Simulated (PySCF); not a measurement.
Isomers of C4H10F2OSi.

All values: PBE0/pcSseg-1 (PySCF) at GFN2-xTB geometries, gas phase, one conformer each.

Task: Rank by HOMO energy, lowest first.
A. `[F:1][CH2:2][O:3][C@@H:4]([F:5])[CH2:6][CH2:7][SiH3:8]` with F1–C2–O3–C4 71°, C2–O3–C4–F5 70°, O3–C4–C6–C7 65°, C4–C6–C7–Si8 62°
B. `[CH3:1][O:2][SiH2:3][CH2:4][C@H:5]([F:6])[CH2:7][F:8]` with C1–O2–Si3–C4 -67°, O2–Si3–C4–C5 -33°, Si3–C4–C5–F6 65°, C4–C5–C7–F8 -63°
C. `[CH3:1][O:2][SiH2:3][C@@H:4]([CH3:5])[CH:6]([F:7])[F:8]` with C1–O2–Si3–C4 -179°, O2–Si3–C4–C5 59°, Si3–C4–C6–F7 53°

Result: A (-8.74 eV), C (-8.30 eV), B (-7.93 eV).

Task: Rank by the lowest Hirshfeld charge on any atom, lowest value first.
A. `[F:1][CH2:2][O:3][C@@H:4]([F:5])[CH2:6][CH2:7][SiH3:8]` with F1–C2–O3–C4 71°, C2–O3–C4–F5 70°, O3–C4–C6–C7 65°, C4–C6–C7–Si8 62°
B. `[CH3:1][O:2][CH2:3][CH2:4][Si@H:5]([F:6])[CH2:7][F:8]` with C1–O2–C3–C4 -168°, O2–C3–C4–Si5 40°, C3–C4–Si5–F6 43°, C4–Si5–C7–F8 -112°
C. `[CH3:1][O:2][SiH2:3][CH2:4][C@H:5]([F:6])[CH2:7][F:8]` with C1–O2–Si3–C4 -67°, O2–Si3–C4–C5 -33°, Si3–C4–C5–F6 65°, C4–C5–C7–F8 -63°

Result: C (-0.225 e), B (-0.210 e), A (-0.155 e).

Task: Rank by the lowest IAO charge on any atom, highest value first.
A. `[F:1][CH2:2][O:3][C@@H:4]([F:5])[CH2:6][CH2:7][SiH3:8]` with F1–C2–O3–C4 71°, C2–O3–C4–F5 70°, O3–C4–C6–C7 65°, C4–C6–C7–Si8 62°
B. `[CH3:1][O:2][SiH2:3][CH2:4][C@H:5]([F:6])[CH2:7][F:8]` with C1–O2–Si3–C4 -67°, O2–Si3–C4–C5 -33°, Si3–C4–C5–F6 65°, C4–C5–C7–F8 -63°
C. `[CH3:1][O:2][CH2:3][CH2:4][Si@H:5]([F:6])[CH2:7][F:8]` with C1–O2–C3–C4 -168°, O2–C3–C4–Si5 40°, C3–C4–Si5–F6 43°, C4–Si5–C7–F8 -112°

Result: A (-0.537 e), C (-0.574 e), B (-0.637 e).

All values together:

```csv
SMILES,μ (D),HOMO (eV),LUMO (eV),lowest IAO charge (e),highest IAO charge (e),lowest Hirshfeld charge (e),highest Hirshfeld charge (e)
CO[SiH2]C[C@H](F)CF,1.48,-7.93,0.69,-0.637 (O),+0.991 (Si),-0.225 (O),+0.394 (Si)
COCC[Si@H](F)CF,3.47,-7.87,0.56,-0.574 (C),+1.210 (Si),-0.210 (F),+0.434 (Si)
CO[SiH2][C@@H](C)C(F)F,2.99,-8.30,0.52,-0.640 (O),+1.005 (Si),-0.220 (O),+0.389 (Si)
FCO[C@@H](F)CC[SiH3],0.87,-8.74,0.85,-0.537 (C),+0.583 (Si),-0.155 (C),+0.312 (Si)
```

Conformers: `[CH3:1][O:2][SiH2:3][CH2:4][C@H:5]([F:6])[CH2:7][F:8]` with C1–O2–Si3–C4 -67°, O2–Si3–C4–C5 -33°, Si3–C4–C5–F6 65°, C4–C5–C7–F8 -63°; `[CH3:1][O:2][CH2:3][CH2:4][Si@H:5]([F:6])[CH2:7][F:8]` with C1–O2–C3–C4 -168°, O2–C3–C4–Si5 40°, C3–C4–Si5–F6 43°, C4–Si5–C7–F8 -112°; `[CH3:1][O:2][SiH2:3][C@@H:4]([CH3:5])[CH:6]([F:7])[F:8]` with C1–O2–Si3–C4 -179°, O2–Si3–C4–C5 59°, Si3–C4–C6–F7 53°; `[F:1][CH2:2][O:3][C@@H:4]([F:5])[CH2:6][CH2:7][SiH3:8]` with F1–C2–O3–C4 71°, C2–O3–C4–F5 70°, O3–C4–C6–C7 65°, C4–C6–C7–Si8 62°.

Run times: 4 timed runs behind this (PBE0/pcSseg-1 NMR shielding; inputs of 18 atoms) took 41 to 70 s of wall time each, on one thread of Arm Neoverse N1 or Arm Neoverse V1. The hosts were shared with other jobs, which can slow a run.
